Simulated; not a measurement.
Species: 3-bromoselenophene, C$_{4}$H$_{3}$BrSe (charge 0, singlet). SMILES: Brc1cc[se]c1
Coordinates optimised at B3LYP-D3(BJ)/def2-TZVP:
```xyz
9

Br    -1.3883    -1.8357    -0.5993
C     -0.1652    -0.4504    -0.1493
C      1.2458    -0.6547    -0.2359
C      1.9793     0.4292     0.1191
Se     0.8978     1.8714     0.6176
C     -0.5739     0.7720     0.2668
H      1.6777    -1.5914    -0.5562
H      3.0532     0.5153     0.1344
H     -1.5835     1.1210     0.3969
```

Quantity: vertical ionisation energy (to the doublet state of charge +1; each state is the SCF solution reached for its spin; the UHF <S^2> is 1.02 for the doublet (pure: 0.75); for the doublet the Hartree-Fock reference is unstable and T1 is 0.048; for the singlet the Hartree-Fock reference is unstable and T1 is 0.013), in eV. Correlated levels leave the core frozen unless marked. Open shells are spin-unrestricted. Spin-orbit coupling is left out. Frozen are the shells of the preceding noble gas and the d and f shells that filled before the atom's block. No relativistic terms. 

| level | program | vertical ionisation energy (eV) |
|---|---|---|
| SVWN5/def2-TZVPD | unnamed code | 8.71 |
| r2SCAN/def2-TZVPD | unnamed code | ___ |
| BHLYP/def2-TZVPD | unnamed code | 8.69 |
| CAM-B3LYP/def2-TZVPD | unnamed code | 8.83 |
| wB97M-V/def2-TZVPD | unnamed code | 8.84 |
| B2PLYP/def2-TZVPD | unnamed code | ___ |

Problem. Fill in the missing entries.

Solution. 
- r2SCAN/def2-TZVPD, vertical ionisation energy (eV): 8.60
- B2PLYP/def2-TZVPD, vertical ionisation energy (eV): 8.79
